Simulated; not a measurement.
O3+, configuration [He] 2s2 2p1. Method: Dirac Kohn-Sham, PBE, spin-unpolarised, spherical densities, finite nucleus; open shells fill j = l - 1/2 first; Fermi nuclear charge, rms radius 2.6991 fm; computed with a radial shooting solver on a logarithmic mesh with Libxc functionals.

Normalised radial functions P(r) = r R(r) (large component), r in bohr:

| r | 1s1/2 | 2s1/2 | 2p3/2 |
|---|---|---|---|
| 0.01143 | 0.4528 | 0.1234 | 0.0025 |
| 0.01397 | 0.5418 | 0.1476 | 0.0037 |
| 0.01706 | 0.6454 | 0.1757 | 0.0055 |
| 0.02083 | 0.7645 | 0.2079 | 0.0081 |
| 0.02525 | 0.8940 | 0.2428 | 0.0116 |
| 0.03083 | 1.0440 | 0.2829 | 0.0170 |
| 0.03766 | 1.2072 | 0.3260 | 0.0246 |
| 0.046 | 1.3795 | 0.3705 | 0.0356 |
| 0.05618 | 1.5538 | 0.4140 | 0.0510 |
| 0.06862 | 1.7197 | 0.4523 | 0.0726 |
| 0.08382 | 1.8634 | 0.4801 | 0.1023 |
| 0.1024 | 1.9680 | 0.4901 | 0.1424 |
| 0.125 | 2.0149 | 0.4738 | 0.1955 |
| 0.1527 | 1.9872 | 0.4217 | 0.2641 |
| 0.1865 | 1.8732 | 0.3250 | 0.3498 |
| 0.2278 | 1.6720 | 0.1778 | 0.4530 |
| 0.2761 | 1.4094 | -0.0110 | 0.5661 |
| 0.3372 | 1.0918 | -0.2483 | 0.6923 |
| 0.4118 | 0.7687 | -0.5065 | 0.8163 |
| 0.503 | 0.4829 | -0.7540 | 0.9234 |
| 0.6144 | 0.2648 | -0.9505 | 0.9944 |
| 0.7504 | 0.1229 | -1.0538 | 1.0070 |
| 0.9166 | 0.0465 | -1.0365 | 0.9463 |
| 1.119 | 0.0138 | -0.9012 | 0.8134 |
| 1.367 | 0.0030 | -0.6854 | 0.6293 |
| 1.67 | 0.0005 | -0.4488 | 0.4305 |
| 2.04 | 0.0000 | -0.2472 | 0.2542 |
| 2.491 | 0.0000 | -0.1104 | 0.1250 |
| 3.043 | 0.0000 | -0.0382 | 0.0491 |

1s1/2: eigenvalue -586.77 eV, 0 radial nodes, <r> = 0.199 bohr, 90 % of the charge inside 0.356 bohr. 2s1/2: eigenvalue -79.482 eV, 1 radial node at r = 0.273 bohr, <r> = 0.977 bohr, 90 % of the charge inside 1.52 bohr. 2p3/2 (empty): eigenvalue -64.928 eV, 0 radial nodes, <r> = 0.920 bohr, 90 % of the charge inside 1.51 bohr.

The run behind this took 0.06 s on one thread (processor not recorded).
